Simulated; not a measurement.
The numbers below are computed, except where a source is named.
Problem. The protactinium ion Pa80+, configuration [Ne] 3s1 (the NIST ground configuration). Code: a radial shooting solver on a logarithmic mesh with Libxc functionals. Model: scalar-relativistic Kohn-Sham, PBE, spin-polarised, spherical densities, point nucleus; open shells are filled with parallel spins first (spin-orbit coupling, left out, can overturn this in heavy ions). Some entries of the table are withheld. Estimate them.

orbital  occ.  eigenvalue (eV)  r(max) (bohr)
1s up       1        -121133.7       0.008269
1s down     1        -121127.4       0.008270
2s up       1        -28698.83        0.04874
2s down     1        -28691.80        0.04875
2p up       3              (1)        0.04143
2p down     3              (2)        0.04143
3s up       1              (3)         0.1319
3s down     0              (4)         0.1318
3p up       0        -10812.54            (5)
3p down     0        -10782.20            (6)
4s up       0        -6354.740         0.2608

Solution. 
(1) 2p up eigenvalue (eV): -25229.34
(2) 2p down eigenvalue (eV): -25222.83
(3) 3s up eigenvalue (eV): -11816.92
(4) 3s down eigenvalue (eV): -11786.24
(5) 3p up r(max) (bohr): 0.1323
(6) 3p down r(max) (bohr): 0.1321

Cost: the calculation behind this took 0.09 s of wall time on one thread (processor not recorded).
